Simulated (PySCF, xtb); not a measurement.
C2H5FO2Si, SMILES C1OC(F)(O1)[SiH3].

Harmonic wavenumbers (cm⁻¹) from GFN2-xTB run with xtb at its own minimum, in rising order: 74, 114, 183, 202, 407, 430, 538, 566, 577, 728, 744, 771, 888, 954, 1049, 1067, 1089, 1089, 1121, 1202, 1265, 1485, 2299, 2314, 2322, 2891, 2934.

Problem. What does PySCF with PBE0-D3(BJ)/def2-SVP give at its own minimum? (The exact figures need the calculation; the answer reports its results.)

Solution. 131, 146, 215, 236, 413, 456, 592, 633, 654, 896, 934, 937, 981, 1029, 1083, 1111, 1112, 1155, 1180, 1239, 1402, 1548, 2252, 2265, 2269, 3042, 3110. Paired by order, the mean absolute difference is 75 cm⁻¹ and the zero-point energies are 41.9 and 44.3 kcal/mol.
